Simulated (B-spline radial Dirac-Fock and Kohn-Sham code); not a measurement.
## X-ray scattering factor of Po¹⁵⁺

System: the Po¹⁵⁺ ion in the configuration [Xe] 4f14 5d1.

Calculated with a B-spline atomic structure program, using configuration-average Dirac-Fock orbitals. f₀ is the Fourier transform of the spherical electron density, S the Waller-Hartree incoherent function, and s = sin θ/λ.

```tsv
s (Å⁻¹)	f₀	S
0	69.000	0.000
0.07	68.495	0.449
0.09	68.170	0.734
0.11	67.768	1.082
0.14	67.029	1.709
0.17	66.136	2.446
0.21	64.733	3.562
0.27	62.250	5.425
0.33	59.437	7.397
0.41	55.409	10.050
0.51	50.312	13.284
0.63	44.585	16.971
0.79	38.033	21.404
0.98	31.813	25.817
1.22	25.797	30.465
1.51	20.632	35.349
1.88	16.606	40.776
2.33	13.849	46.190
2.9	11.281	51.083
3.61	8.491	55.078
4.48	6.217	58.388
5.57	4.888	61.221
6.92	4.007	63.525
```

f₀ starts at the number of electrons, 69, and has fallen to half at s ≈ 0.90 Å⁻¹. The sum of ⟨r²⟩ over the electrons is 14.08 bohr².
